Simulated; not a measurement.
```yaml
crystal:
  periodic: [false, false, false]
  atoms:
    - {symbol: C, position_ang: [-1.301474, 0.407431, -0.334307]}
    - {symbol: N, position_ang: [0.071132, 0.032142, -0.311605]}
    - {symbol: C, position_ang: [0.728840, -0.370378, 0.976908]}
    - {symbol: Al, position_ang: [1.713053, -0.349723, -0.666837]}
    - {symbol: H, position_ang: [-1.608513, 0.667323, -1.350815]}
    - {symbol: H, position_ang: [-1.951151, -0.407195, 0.017447]}
    - {symbol: H, position_ang: [-1.495510, 1.276976, 0.310417]}
    - {symbol: H, position_ang: [0.790638, 0.427290, 1.725316]}
    - {symbol: H, position_ang: [0.327682, -1.285253, 1.426661]}
    - {symbol: H, position_ang: [2.808303, -0.449713, -1.790186]}
basis:
  gaussian: {orbitals: def2-mTZVP, fitting: {mean_field: cc-pVTZ-jkfit}}
magnetization: {spin_polarized: true, initial_magnetization: 2}
hamiltonian: {xc: {name: HF}}
correlation: {method: mp2, frozen_orbitals: {C: 9}}
```

```sh
$ dft run in.yaml --threads 2 --pin off --events-out ev --progress --plain --max-ram 4352MiB
```

Q: How does the program answer? (Estimate.)

A: the program gave: The input was rejected before any iteration.
```
Functional definition: HF
Error: "frozen_orbitals" has no count for N
```
